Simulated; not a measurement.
Er3+, 65 electrons, occupied as [Kr] 4d10 4f11 5s1.5 5p6 5f0.5 (fractional occupations, a model configuration).

Calculated with a radial shooting solver on a logarithmic mesh with Libxc functionals: scalar-relativistic Kohn-Sham, PBE, spin-polarised, spherical densities, finite nucleus; open shells are filled with parallel spins first (spin-orbit coupling, left out, can overturn this in heavy ions); Fermi nuclear charge, rms radius 5.2516 fm.

Energy parts (Ry):
part                       energy
total                 -26164.2411
kinetic                28361.1020
electron-nucleus      -64029.4363
Hartree                10056.9218
exchange-correlation    -552.8286

Orbitals (lengths in bohr, moments of r in powers of bohr):
[
 {"orbital": "1s up", "occ.": "1", "eigenvalue (Ry)": "-4218.850", "<r^2>": "0.0005680"},
 {"orbital": "1s down", "occ.": "1", "eigenvalue (Ry)": "-4218.846", "<r^2>": "0.0005680"},
 {"orbital": "2s up", "occ.": "1", "eigenvalue (Ry)": "-711.1377", "<r^2>": "0.008836"},
 {"orbital": "2s down", "occ.": "1", "eigenvalue (Ry)": "-711.1326", "<r^2>": "0.008836"},
 {"orbital": "2p up", "occ.": "3", "eigenvalue (Ry)": "-629.3752", "<r^2>": "0.007187"},
 {"orbital": "2p down", "occ.": "3", "eigenvalue (Ry)": "-629.3707", "<r^2>": "0.007187"},
 {"orbital": "3s up", "occ.": "1", "eigenvalue (Ry)": "-161.6071", "<r^2>": "0.05805"},
 {"orbital": "3s down", "occ.": "1", "eigenvalue (Ry)": "-161.5056", "<r^2>": "0.05801"},
 {"orbital": "3p up", "occ.": "3", "eigenvalue (Ry)": "-136.7275", "<r^2>": "0.05845"},
 {"orbital": "3p down", "occ.": "3", "eigenvalue (Ry)": "-136.6261", "<r^2>": "0.05839"},
 {"orbital": "3d up", "occ.": "5", "eigenvalue (Ry)": "-105.5538", "<r^2>": "0.04877"},
 {"orbital": "3d down", "occ.": "5", "eigenvalue (Ry)": "-105.4759", "<r^2>": "0.04871"},
 {"orbital": "4s up", "occ.": "1", "eigenvalue (Ry)": "-34.24724", "<r^2>": "0.2911"},
 {"orbital": "4s down", "occ.": "1", "eigenvalue (Ry)": "-34.03499", "<r^2>": "0.2912"},
 {"orbital": "4p up", "occ.": "3", "eigenvalue (Ry)": "-26.05570", "<r^2>": "0.3298"},
 {"orbital": "4p down", "occ.": "3", "eigenvalue (Ry)": "-25.84620", "<r^2>": "0.3299"},
 {"orbital": "4d up", "occ.": "5", "eigenvalue (Ry)": "-15.07522", "<r^2>": "0.3930"},
 {"orbital": "4d down", "occ.": "5", "eigenvalue (Ry)": "-14.86700", "<r^2>": "0.3935"},
 {"orbital": "5s up", "occ.": "1", "eigenvalue (Ry)": "-6.42811", "<r^2>": "1.662"},
 {"orbital": "5s down", "occ.": "0.5", "eigenvalue (Ry)": "-6.29371", "<r^2>": "1.684"},
 {"orbital": "5p up", "occ.": "3", "eigenvalue (Ry)": "-4.43116", "<r^2>": "2.239"},
 {"orbital": "5p down", "occ.": "3", "eigenvalue (Ry)": "-4.32469", "<r^2>": "2.279"},
 {"orbital": "4f up", "occ.": "7", "eigenvalue (Ry)": "-3.06610", "<r^2>": "0.7299"},
 {"orbital": "4f down", "occ.": "4", "eigenvalue (Ry)": "-2.86896", "<r^2>": "0.7560"},
 {"orbital": "5d up", "occ.": "0", "eigenvalue (Ry)": "-2.09623", "<r^2>": "4.563"},
 {"orbital": "5d down", "occ.": "0", "eigenvalue (Ry)": "-2.03218", "<r^2>": "4.628"},
 {"orbital": "6s up", "occ.": "0", "eigenvalue (Ry)": "-1.91533", "<r^2>": "9.415"},
 {"orbital": "6s down", "occ.": "0", "eigenvalue (Ry)": "-1.85777", "<r^2>": "9.255"},
 {"orbital": "6p up", "occ.": "0", "eigenvalue (Ry)": "-1.46787", "<r^2>": "13.48"},
 {"orbital": "5f up", "occ.": "0.5", "eigenvalue (Ry)": "-0.80845", "<r^2>": "22.83"},
 {"orbital": "6f up", "occ.": "0", "eigenvalue (Ry)": "-0.48182", "<r^2>": "72.89"}
]

The highest occupied level is 5f up at -11.000 eV. The configuration is held as typed, so some empty levels lie below it. The density falls to 0.001 e/bohr^3 at r = 3.50 bohr. The electron density at the nucleus is 9.195e+05 e/bohr^3 (large components only). Spin moment in Bohr magnetons: 4. The spin density at the nucleus is 224.6 e/bohr^3 (1s 0.7, 2s -0.4, 3s -10.0, 4s 2.7, 5s 231.6). Summed over all electrons, <r^2> = 43.12 bohr^2, which gives a Langevin (diamagnetic) susceptibility term of -34.1 x 10^-6 cm^3/mol.

Cost: the run behind this took 0.36 s of wall time on one thread of Intel Xeon Platinum 8375C. The host was shared, so the time is rough.
